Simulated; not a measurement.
The geometry has D2d symmetry (within 0.05 Å) and had no frequency check at the DFT level, so a distortion to lower symmetry isn't ruled out.

## Si28H36 (central vacancy) (charge 0, multiplicity 1)

Method: CAM-B3LYP-D3(BJ)/def2-SVP // PBE-D3(BJ)/def2-SVP.

* **HOMO**: -7.91 eV
* **dipole moment**: 0.00 D
* **LUMO**: -0.70 eV
* **HOMO–LUMO gap**: 7.20 eV
* **total energy**: -8125.3355 Ha
* **cost**: about 30 core-minutes (a rough figure)

Bonds (Å): Si1–Si4 2.453, Si1–Si5 2.411, Si1–Si7 2.367, Si1–Si10 2.367, Si2–Si3 2.453, Si2–Si6 2.367, Si2–Si8 2.411, Si2–Si11 2.367, Si3–Si9 2.367, Si3–Si13 2.411, Si3–Si14 2.367, Si4–Si12 2.367, Si4–Si15 2.367, Si4–Si16 2.411, Si5–Si17 2.378, Si5–Si19 2.378, Si5–H29 1.517, Si6–Si17 2.350, Si6–Si20 2.350, Si6–H30 1.509, Si7–Si18 2.350, Si7–Si21 2.350, Si7–H31 1.509, Si8–Si18 2.378, Si8–Si22 2.378, Si8–H32 1.517, Si9–Si19 2.350, Si9–Si20 2.350, Si9–H33 1.509, Si10–Si23 2.350, Si10–Si24 2.350, Si10–H34 1.509, Si11–Si25 2.350, Si11–Si26 2.350, Si11–H35 1.509, Si12–Si21 2.350, Si12–Si22 2.350, Si12–H36 1.509, Si13–Si23 2.378, Si13–Si27 2.379, Si13–H37 1.517, Si14–Si25 2.350, Si14–Si28 2.350, Si14–H38 1.509, Si15–Si24 2.350, Si15–Si27 2.350, Si15–H39 1.509, Si16–Si26 2.379, Si16–Si28 2.379, Si16–H40 1.517, Si17–H41 1.510, Si17–H42 1.501, Si18–H43 1.501, Si18–H44 1.510, Si19–H45 1.510, Si19–H46 1.501, Si20–H47 1.508, Si20–H48 1.506, Si21–H49 1.508, Si21–H50 1.506, Si22–H51 1.509, Si22–H52 1.501, Si23–H53 1.501, Si23–H54 1.510, Si24–H55 1.506, Si24–H56 1.508, Si25–H57 1.506, Si25–H58 1.508, Si26–H59 1.501, Si26–H60 1.510, Si27–H61 1.510, Si27–H62 1.501, Si28–H63 1.501, Si28–H64 1.510. Angles (°): Si4–Si1–Si5 141.6, Si4–Si1–Si7 103.7, Si4–Si1–Si10 103.8, Si5–Si1–Si7 99.5, Si5–Si1–Si10 99.6, Si7–Si1–Si10 104.1, Si3–Si2–Si6 103.7, Si3–Si2–Si8 141.6, Si3–Si2–Si11 103.8, Si6–Si2–Si8 99.6, Si6–Si2–Si11 104.1, Si8–Si2–Si11 99.5, Si2–Si3–Si9 103.8, Si2–Si3–Si13 141.6, Si2–Si3–Si14 103.7, Si9–Si3–Si13 99.6, Si9–Si3–Si14 104.1, Si13–Si3–Si14 99.6, Si1–Si4–Si12 103.7, Si1–Si4–Si15 103.7, Si1–Si4–Si16 141.6, Si12–Si4–Si15 104.1, Si12–Si4–Si16 99.6, Si15–Si4–Si16 99.6, Si1–Si5–Si17 125.1, Si1–Si5–Si19 125.1, Si1–Si5–H29 96.2, Si17–Si5–Si19 94.3, Si17–Si5–H29 107.3, Si19–Si5–H29 107.3, Si2–Si6–Si17 103.1, Si2–Si6–Si20 106.7, Si2–Si6–H30 111.0, Si17–Si6–Si20 107.1, Si17–Si6–H30 113.3, Si20–Si6–H30 114.9, Si1–Si7–Si18 103.2, Si1–Si7–Si21 106.7, Si1–Si7–H31 111.0, Si18–Si7–Si21 106.9, Si18–Si7–H31 113.3, Si21–Si7–H31 114.9, Si2–Si8–Si18 125.2, Si2–Si8–Si22 125.1, Si2–Si8–H32 96.2, Si18–Si8–Si22 94.3, Si18–Si8–H32 107.3, Si22–Si8–H32 107.3, Si3–Si9–Si19 103.3, Si3–Si9–Si20 106.7, Si3–Si9–H33 111.0, Si19–Si9–Si20 106.9, Si19–Si9–H33 113.3, Si20–Si9–H33 114.9, Si1–Si10–Si23 103.2, Si1–Si10–Si24 106.6, Si1–Si10–H34 111.0, Si23–Si10–Si24 107.1, Si23–Si10–H34 113.3, Si24–Si10–H34 114.9, Si2–Si11–Si25 106.6, Si2–Si11–Si26 103.2, Si2–Si11–H35 111.0, Si25–Si11–Si26 107.0, Si25–Si11–H35 114.9, Si26–Si11–H35 113.3, Si4–Si12–Si21 106.6, Si4–Si12–Si22 103.1, Si4–Si12–H36 110.9, Si21–Si12–Si22 107.2, Si21–Si12–H36 114.8, Si22–Si12–H36 113.3, Si3–Si13–Si23 125.0, Si3–Si13–Si27 125.3, Si3–Si13–H37 96.2, Si23–Si13–Si27 94.3, Si23–Si13–H37 107.3, Si27–Si13–H37 107.3, Si3–Si14–Si25 106.7, Si3–Si14–Si28 103.0, Si3–Si14–H38 111.0, Si25–Si14–Si28 107.2, Si25–Si14–H38 114.9, Si28–Si14–H38 113.2, Si4–Si15–Si24 106.7, Si4–Si15–Si27 103.1, Si4–Si15–H39 111.0, Si24–Si15–Si27 107.0, Si24–Si15–H39 114.9, Si27–Si15–H39 113.3, Si4–Si16–Si26 125.2, Si4–Si16–Si28 125.2, Si4–Si16–H40 96.2, Si26–Si16–Si28 94.2, Si26–Si16–H40 107.3, Si28–Si16–H40 107.3, Si5–Si17–Si6 104.9, Si5–Si17–H41 104.9, Si5–Si17–H42 115.9, Si6–Si17–H41 111.3, Si6–Si17–H42 112.3, H41–Si17–H42 107.4, Si7–Si18–Si8 105.0, Si7–Si18–H43 112.4, Si7–Si18–H44 111.1, Si8–Si18–H43 115.9, Si8–Si18–H44 104.8, H43–Si18–H44 107.3, Si5–Si19–Si9 104.9, Si5–Si19–H45 104.9, Si5–Si19–H46 115.9, Si9–Si19–H45 111.1, Si9–Si19–H46 112.4, H45–Si19–H46 107.4, Si6–Si20–Si9 99.1, Si6–Si20–H47 111.9, Si6–Si20–H48 112.2, Si9–Si20–H47 111.9, Si9–Si20–H48 112.3, H47–Si20–H48 109.2, Si7–Si21–Si12 99.1, Si7–Si21–H49 112.0, Si7–Si21–H50 112.3, Si12–Si21–H49 112.0, Si12–Si21–H50 112.2, H49–Si21–H50 109.1, Si8–Si22–Si12 104.9, Si8–Si22–H51 104.9, Si8–Si22–H52 115.9, Si12–Si22–H51 111.3, Si12–Si22–H52 112.2, H51–Si22–H52 107.4, Si10–Si23–Si13 105.0, Si10–Si23–H53 112.3, Si10–Si23–H54 111.2, Si13–Si23–H53 115.9, Si13–Si23–H54 104.9, H53–Si23–H54 107.4, Si10–Si24–Si15 99.1, Si10–Si24–H55 112.2, Si10–Si24–H56 112.0, Si15–Si24–H55 112.3, Si15–Si24–H56 111.9, H55–Si24–H56 109.2, Si11–Si25–Si14 99.1, Si11–Si25–H57 112.2, Si11–Si25–H58 112.0, Si14–Si25–H57 112.2, Si14–Si25–H58 112.0, H57–Si25–H58 109.1, Si11–Si26–Si16 105.0, Si11–Si26–H59 112.4, Si11–Si26–H60 111.1, Si16–Si26–H59 116.0, Si16–Si26–H60 104.8, H59–Si26–H60 107.3, Si13–Si27–Si15 105.0, Si13–Si27–H61 104.8, Si13–Si27–H62 116.0, Si15–Si27–H61 111.2, Si15–Si27–H62 112.3, H61–Si27–H62 107.4, Si14–Si28–Si16 105.0, Si14–Si28–H63 112.2, Si14–Si28–H64 111.3, Si16–Si28–H63 115.9, Si16–Si28–H64 104.9, H63–Si28–H64 107.4.
Charge 0, spin multiplicity 1.
